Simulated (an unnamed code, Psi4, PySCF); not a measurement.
C7H7O (SMILES Cc1c[c]c(O)cc1), doublet, at a GFN2-xTB geometry. Base run: BLYP/STO-3G in PySCF.

Geometry (Å):
```xyz
15

C     -2.8177    -0.3240    -0.2831
C     -1.3381    -0.1544    -0.1160
C     -0.4524    -0.5006    -1.1283
C      0.9109    -0.3380    -0.9905
C      1.4454     0.1881     0.1902
O      2.7947     0.3349     0.2949
C      0.5431     0.5197     1.1682
C     -0.8037     0.3722     1.0650
H     -3.0468    -1.3216    -0.6546
H     -3.2006     0.3987    -1.0041
H     -3.3375    -0.1751     0.6600
H     -0.8419    -0.9094    -2.0498
H      1.5980    -0.6088    -1.7777
H      3.0072     0.7057     1.1592
H     -1.4608     0.6534     1.8750
```
Charge 0, spin multiplicity 2.
Orbitals are unrestricted.
All else is at PySCF's defaults.

The same geometry, method and basis name were run in the unnamed code and Psi4 and PySCF, at each program's defaults and at the settings that a row names. The base is PySCF at its defaults. Differences at the defaults can come from grids, fitting, cores and function types together.

```
code and settings                                                                             ΔE vs base (mEh)  basis functions      E (Eh)  SCF cycles  dipole (D)
--------------------------------------------------------------------------------------------  ----------------  ---------------  ----------  ----------  ----------
PySCF, defaults (exact integrals, its default grid, spherical functions)                                 0.000               47  -341.53468          15        0.95
Psi4, defaults (density fitting with its default set, its default grid, spherical functions)            -2.561               47  -341.53724          11        0.94
unnamed code, defaults (factorised integrals, its default grid, spherical functions)                          -0.007               47  -341.53469           -           -
PySCF, density fitting with def2-universal-jkfit                                                        -2.554               47  -341.53723          15        0.95
PySCF, fine grid                                                                                        -0.002               47  -341.53468          15        0.95
Psi4, exact integrals, spherical functions, fine grid                                                   -0.001               47  -341.53468          16        0.95
unnamed code, high accuracy                                                                                   -0.002               47  -341.53468           -           -
```

Open shells are given as the SCF converged; they aren't shown to be the lowest states, and a large step between rows can be another state.
